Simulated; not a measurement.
The numbers below are computed, except where a source is named.
Species: Al+. Configuration: [Ne] 3s2 (the NIST ground configuration). Code: a radial shooting solver on a logarithmic mesh with Libxc functionals. Model: non-relativistic Kohn-Sham, BLYP, spin-polarised, spherical densities, point nucleus.

Unscreened Slater integrals over Kohn-Sham orbitals (cm^-1). They are taken over the spin-up orbitals. Empty in this configuration: 3p.

\begin{tabular}{lr}
integral & value \\ \hline
F0(3s,3s) & 83390 \\
F0(3s,2p) & 111150 \\
G1(3s,2p) & 7438.8 \\
F0(3s,2s) & 110680 \\
G0(3s,2s) & 5867.3 \\
F0(3s,1s) & 120030 \\
G0(3s,1s) & 2678.3 \\
F0(3s,3p) & 74432 \\
G1(3s,3p) & 48022 \\
F0(2p,2p) & 335660 \\
F2(2p,2p) & 152750 \\
F0(2p,2s) & 324300 \\
G1(2p,2s) & 193990 \\
F0(2p,1s) & 476920 \\
G1(2p,1s) & 61972 \\
F0(2p,3p) & 92808 \\
F2(2p,3p) & 12930 \\
G0(2p,3p) & 5345.9 \\
G2(2p,3p) & 5055.4 \\
F0(2s,2s) & 317300 \\
F0(2s,1s) & 449930 \\
G0(2s,1s) & 35248 \\
F0(2s,3p) & 92268 \\
G1(2s,3p) & 4207.2 \\
F0(1s,1s) & 1713900 \\
F0(1s,3p) & 99632 \\
G1(1s,3p) & 3362.2 \\
F0(3p,3p) & 67930 \\
F2(3p,3p) & 34418 \\
\end{tabular}

Time and hardware: the calculation behind this took 0.15 s of wall time on one thread (processor not recorded).
